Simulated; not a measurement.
Results of a calculation; reference values are marked as such.
Cm II, 95 electrons, occupied as [Rn] 5f7 7s1 6f1 (not the ground configuration). Level of theory: Dirac Kohn-Sham, OLYP, spin-unpolarised, spherical densities, finite nucleus; open shells are shared between the two j in proportion to 2j + 1; Fermi nuclear charge, rms radius 5.8153 fm (a radial shooting solver on a logarithmic mesh with Libxc functionals).

Spin-orbit splittings of the eigenvalues, e(l+1/2) - e(l-1/2), with zeta = 2 splitting/(2l+1) and mean radii in bohr:

2p: occ. 6; splitting (eV) 4738; zeta (eV) 3158; <r> j=l-1/2 0.04254; <r> j=l+1/2 0.05333
3p: occ. 6; splitting (eV) 1104; zeta (eV) 736.1; <r> j=l-1/2 0.1292; <r> j=l+1/2 0.1485
3d: occ. 10; splitting (eV) 218.7; zeta (eV) 87.50; <r> j=l-1/2 0.1277; <r> j=l+1/2 0.1334
4p: occ. 6; splitting (eV) 294.3; zeta (eV) 196.2; <r> j=l-1/2 0.2960; <r> j=l+1/2 0.3336
4d: occ. 10; splitting (eV) 53.41; zeta (eV) 21.36; <r> j=l-1/2 0.3285; <r> j=l+1/2 0.3395
4f: occ. 14; splitting (eV) 14.44; zeta (eV) 4.126; <r> j=l-1/2 0.3246; <r> j=l+1/2 0.3299
5p: occ. 6; splitting (eV) 73.46; zeta (eV) 48.97; <r> j=l-1/2 0.6346; <r> j=l+1/2 0.7143
5d: occ. 10; splitting (eV) 10.99; zeta (eV) 4.395; <r> j=l-1/2 0.7887; <r> j=l+1/2 0.8163
5f: occ. 7; splitting (eV) 1.431; zeta (eV) 0.4089; <r> j=l-1/2 1.188; <r> j=l+1/2 1.221
6p: occ. 6; splitting (eV) 12.19; zeta (eV) 8.125; <r> j=l-1/2 1.488; <r> j=l+1/2 1.723
6f: occ. 1; splitting (eV) 0.007626; zeta (eV) 0.002179; <r> j=l-1/2 8.584; <r> j=l+1/2 8.628

Cost: the run behind this took 0.39 s of wall time on one thread (processor not recorded).
